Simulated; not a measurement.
Values are calculated unless marked as measured or tabulated.
Ra4+, 84 electrons, occupied as [Hg] 6p4.

Code: a radial shooting solver on a logarithmic mesh with Libxc functionals. Model: Dirac Kohn-Sham, PBE, spin-unpolarised, spherical densities, finite nucleus; open shells fill j = l - 1/2 first; Fermi nuclear charge, rms radius 5.7211 fm.

Energy parts (eV):
part                       energy
total                  -681248.22
kinetic                 815162.23
electron-nucleus      -1738430.11
Hartree                 254003.24
exchange-correlation    -11983.58

Orbitals (lengths in bohr, moments of r in powers of bohr; r(max) is where P^2 peaks; r(90%) holds 90 % of the orbital's charge):
orbital  occ.  eigenvalue (eV)   <1/r>    r(max)       <r^4>  r(90%)
1s1/2       2        -103937.5   113.4  0.008784   2.478e-07  0.0269
2s1/2       2        -19113.75   28.42   0.05190  0.00003437  0.0953
2p1/2       2        -18418.93   28.39   0.03743  0.00001988  0.0829
2p3/2       4        -15343.95   21.65   0.04586  0.00003509  0.0957
3s1/2       2        -4768.309   10.38    0.1462    0.001227   0.232
3p1/2       2        -4449.760   10.30    0.1357    0.001048   0.224
3p3/2       4        -3749.827   8.523    0.1525    0.001588   0.248
3d3/2       4        -3231.951   8.426    0.1177    0.001019   0.223
3d5/2       6        -3086.780   8.052    0.1222    0.001150   0.229
4s1/2       2        -1197.474   4.439    0.3265     0.02562   0.493
4p1/2       2        -1055.390   4.331    0.3229     0.02641   0.497
4p3/2       4        -877.1996   3.720    0.3561     0.03881   0.547
4d3/2       4        -647.1507   3.533    0.3450     0.04215   0.561
4d5/2       6        -614.0412   3.402    0.3547     0.04702   0.576
4f5/2       6        -312.9462   3.112    0.3059     0.05610   0.602
4f7/2       8        -304.7126   3.063    0.3103     0.05927   0.610
5s1/2       2        -277.8798   1.927    0.6899      0.5076    1.04
5p1/2       2        -224.9448   1.814    0.7141      0.6309    1.10
5p3/2       4        -185.8051   1.591    0.7865      0.9418    1.21
5d3/2       4        -108.6679   1.357    0.8669       1.792    1.43
5d5/2       6        -103.0733   1.309    0.8919       2.026    1.47
6s1/2       2         -69.3868  0.8100     1.503       12.26    2.30
6p1/2       2         -54.4779  0.7213     1.648       19.08    2.57
6p3/2       2         -47.7911  0.6428     1.825       28.17    2.84

The highest occupied level is 6p3/2 at -47.791 eV. For comparison, the ionisation energy in NIST's Atomic Spectra Database is 53 eV (theoretical). In exact Kohn-Sham theory the highest level is minus the ionisation energy, but local and semilocal functionals leave it too shallow, through self-interaction and a potential that decays too fast; potentials with the right tail come closer. Summed over all electrons, <r^2> = 44.95 bohr^2, which gives a Langevin (diamagnetic) susceptibility term of -35.6 x 10^-6 cm^3/mol. The density falls to 0.001 e/bohr^3 at r = 3.54 bohr. The electron density at the nucleus is 4.434e+06 e/bohr^3.

Beside tabulated values, note that spin-unpolarised runs miss the spin-polarisation part of the exchange energy of open shells.

Run time: the run behind this took 0.18 s of wall time on one thread (processor not recorded).
